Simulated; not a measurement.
Values are calculated unless marked as measured or tabulated.
The protactinium ion Pa4+ is in [Rn] 5f(5/2: 1, 7/2: 0). Code: a radial shooting solver on a logarithmic mesh with Libxc functionals. Model: Dirac Kohn-Sham, BLYP, spin-unpolarised, spherical densities, finite nucleus; Fermi nuclear charge, rms radius of each element as measured or else 0.836 A^(1/3) + 0.57 fm. Sub-shells are occupied by j as written (lower j first in brackets). One electron is removed from 5f5/2, 6p1/2, 6s1/2, 6p3/2 in turn, with full relaxation. Which removal costs least, and what does each cost?

Answer. 5f5/2 45.386 eV; 6p3/2 59.913 eV; 6p1/2 69.603 eV; 6s1/2 87.667 eV. The 5f5/2 electron leaves first.

Timing: 5 timed runs behind this took 0.18 to 0.23 s of wall time each (median 0.19 s), on one thread (processor not recorded).
